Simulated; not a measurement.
`COB(N)OC` + H₂O → `COB(O)OC` + NH₃  (formal hydrolysis of a B–N bond)

Program: an electronic-structure code. Geometries: PBE0-D4/def2-TZVP. ΔE: electronic, gas phase. CBS: MP2 limit from def2 TZ/QZ plus the TZ coupled-cluster correction, frozen cores. This one scheme is used for every species. DFT in def2-TZVPP. Each species was taken in one conformer, which may not be the lowest.

| species | B97M-V energy (Eh) |
| --- | --- |
| `COB(N)OC` | -311.29046 |
| H₂O | -76.43622 |
| `COB(O)OC` | -331.17030 |
| NH₃ | -56.57145 |

(1) Work out ΔE.

Largest T1 diagnostic among the species: 0.012.

Answers

(1) ΔE = (-331.17030) + (-56.57145) − (-311.29046) − (-76.43622) = -0.01507 Eh = -39.6 kJ/mol. CCSD(T)/CBS gives -32.2 kJ/mol.

Leaving LDA and LC-ωPBE aside and taking each functional with its dispersion term where it has one, the values, not all of them listed here, spread over 9.4 kJ/mol, from B97M-V to revPBE-D4. LDA lies +3.8 kJ/mol from PBE without D4. The D4 term adds +3.1 kJ/mol with B3LYP and +1.7 kJ/mol with PBE0; it sums over pairs of atoms, weighted by their polarisabilities, and B3LYP, whose exchange is more repulsive, gets the larger term.

B3LYP here is the variant with VWN-RPA as its local correlation; programs differ in this.

Wall-clock times of runs on species here (3 to 14 atoms): revPBE-D4/def2-TZVPP single point (4 runs), 0.2 to 1.4 s each; CCSD(T)/def2-TZVPP single point (4 runs), 0.3 s to 4.2 min each. They ran on 2 to 8 threads of various AMD EPYC, Arm Neoverse and Intel Xeon processors (where recorded). Some hosts were shared with other jobs. The program was a development build.
